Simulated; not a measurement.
Isolated molecules relaxed with PBE0-D4/def2-TZVP; ΔE leaves out vibrations. CCSD(T)/CBS adds triple-zeta CCSD(T) − MP2 to the extrapolated MP2 energy (def2 sets, frozen cores). This one scheme is used for every species. DFT in def2-TZVPP. B3LYP here is the variant with VWN-RPA as its local correlation; programs differ in this. HSE06 is defined as in plane-wave codes. For Ga, Se outer-core shells are correlated without core-valence functions, which leaves a few kJ/mol of doubt a bond. Scalar relativity is left out up to krypton. One conformer a species, not always the lowest. Close contacts that the SMILES don't draw, and that count in the energies: Ga···O 2.21 Å in `OB[NH][GaH2]`; Ga···O 2.10 Å in `[CH3][Al]([OH])[Se][GaH2]`.

`OB[NH][GaH2]` + `[CH3][Al]([OH])[SeH]` → `[CH3][Al]([OH])[Se][GaH2]` + `NBO`  (ligand exchange at a Ga–N bond)

```tsv
level	ΔE (kcal/mol)	difference from CCSD(T)/CBS
LDA (SPW92)	-28.8	-1.6
PBE-D4	-28.5	-1.3
revPBE-D4	-27.5	-0.3
BLYP-D4	-26.2	1.0
PBE0-D4	-29.5	-2.3
B3LYP-D4	-27.4	-0.2
r2SCANh-D4	-28.8	-1.6
r2SCAN0-D4	-29.4	-2.2
HSE06-D4	-29.6	-2.4
BHLYP-D4	-29.0	-1.8
CAM-B3LYP-D4	-26.6	0.6
ωB97M-V	-27.7	-0.5
B2PLYP	-26.9	0.3
PBE-QIDH	-29.1	-1.9
PBE	-28.0	-0.8
revPBE	-27.3	-0.1
BLYP	-25.4	1.8
r2SCAN	-28.3	-1.1
PBE0	-29.1	-1.9
B3LYP	-26.6	0.6
r2SCANh	-28.7	-1.5
r2SCAN0	-29.3	-2.1
HSE06	-29.1	-1.9
BHLYP	-27.6	-0.4
LC-ωPBE	-27.3	-0.1
RPA@PBE/def2-TZVPP	-25.0	2.2
HF/def2-SVP	-28.6	-1.4
MP2/def2-SVP	-28.7	-1.5
CCSD/def2-SVP	-27.6	-0.4
HF/def2-TZVPP	-27.4	-0.2
MP2/def2-TZVPP	-27.5	-0.3
SCS-MP2/def2-TZVPP	-26.3	0.9
CCSD/def2-TZVPP	-26.4	0.8
CCSD(T)/def2-TZVPP	-26.6	0.6
HF/def2-QZVPP	-27.0	0.2
MP2/def2-QZVPP	-27.8	-0.6
SCS-MP2/def2-QZVPP	-26.5	0.7
HF/CBS(def2)	-27.0	0.2
MP2/CBS(def2)	-28.2	-1.0
CCSD/CBS(def2)	-27.1	0.1
CCSD(T)/CBS	-27.2	0
```

Largest T1 diagnostic among the species: 0.013.

From PBE to PBE0 (25 % exact exchange), in def2-TZVPP and without D4, ΔE moves by −1.1 kcal/mol. The D4 term adds −0.8 kcal/mol with B3LYP and −0.4 kcal/mol with PBE0; it sums over pairs of atoms, weighted by their polarisabilities, and B3LYP, whose exchange is more repulsive, gets the larger term. Leaving LDA and LC-ωPBE aside and taking each functional with its dispersion term where it has one, the values spread over 3.4 kcal/mol, from HSE06-D4 to BLYP-D4. LDA lies −0.8 kcal/mol from PBE without D4.

CCSD(T)/CBS has its own doubt, a few kJ/mol and more with outer-core shells, so smaller differences from it don't rank the levels.

Wall times of runs on species here (7 to 11 atoms): revPBE-D4/def2-TZVPP single point (4 runs), 1.6 to 7.5 s each on 2 to 4 threads, plus one NVIDIA H100 GPU for one of the runs; PBE0-D4/def2-TZVPP single point (4 runs), 1.8 to 7 s each on 2 to 4 threads, plus one NVIDIA H100 GPU for one of the runs; CCSD(T)/def2-QZVPP single point, 6.5 s on one NVIDIA H100 GPU, with 2 threads; PBE0-D4/def2-TZVP vibrational analysis (4 runs), 62 s to 3.2 min each on 2 to 4 threads, plus one NVIDIA H100 GPU for one of the runs. They ran on various AMD EPYC and Arm Neoverse processors (where recorded). Some hosts and some GPUs were shared, and the program was a development build.
